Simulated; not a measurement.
Consider the redistribution: `O[Si]1([SnH3])CO1` + `[SiH3]OCCS` → `SC[CH2][SnH3]` + `O[Si]1(O[SiH3])CO1`.

Program: an electronic-structure code. Geometries: PBE0-D4/def2-TZVP. ΔE: electronic, gas phase. CCSD(T)/CBS is the MP2 limit (def2-TZVPP, def2-QZVPP) plus CCSD(T) − MP2 in def2-TZVPP, frozen cores. Elements past krypton have def2 core potentials. For Sn outer-core shells are correlated without core-valence functions, which leaves a few kJ/mol of doubt a bond. Each species was taken in one conformer, which may not be the lowest.

| level | ΔE (kJ/mol) |
| --- | --- |
| MP2/def2-QZVPP | -178.6 |
| SCS-MP2/def2-QZVPP | -177.1 |

Question: What does CCSD(T)/CBS give? (Estimate.)

Answer: Computed: -168.8 kJ/mol. The listed levels differ from it by -9.8, -8.3 kJ/mol.

Largest T1 diagnostic among the species: 0.014.

From PBE to PBE0 (25 % exact exchange), in def2-TZVPP and without D4, ΔE moves by −12.3 kJ/mol. The D4 term adds −3.6 kJ/mol with B3LYP and −1.8 kJ/mol with PBE0; it sums over pairs of atoms, weighted by their polarisabilities, and B3LYP, whose exchange is more repulsive, gets the larger term.

B3LYP here is the variant with VWN-RPA as its local correlation; programs differ in this.

CCSD(T)/CBS has its own doubt, a few kJ/mol and more with outer-core shells, so smaller differences from it don't rank the levels.

Wall times of runs on species here: CCSD(T)/def2-TZVPP single point (4 runs), 4.8 s to 5.9 min each. They ran on 2 to 4 threads of various AMD EPYC and Arm Neoverse processors (where recorded), plus one NVIDIA H100 GPU for one of the runs. Some shared hosts and GPUs; development build.
